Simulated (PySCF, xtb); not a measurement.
Ga(F)2(OH)(AsH3) (AsF2GaH4O), SMILES [AsH3].[OH][Ga]([F])[F] (of its parts, which are bonded in the computed structure), neutral, multiplicity 1. One conformer was computed; it need not be the lowest.

Harmonic wavenumbers (cm⁻¹) from GFN2-xTB run with xtb 6.7.1 at its own minimum, in rising order: 49, 89, 102, 125, 142, 148, 169, 194, 222, 277, 431, 488, 542, 658, 896, 977, 988, 1928, 2018, 2025, 3649.

What does PBE0-D3(BJ)/def2-SVP (PySCF 2.14.0) give at its own minimum? (An estimate is asked for; the answer gives what the named calculation found.)

50, 54, 81, 146, 172, 181, 205, 256, 325, 334, 644, 715, 733, 827, 902, 1014, 1014, 2305, 2328, 2333, 3912. Paired by order, the mean absolute difference is 120 cm⁻¹ and the zero-point energies are 23.0 and 26.5 kcal/mol.
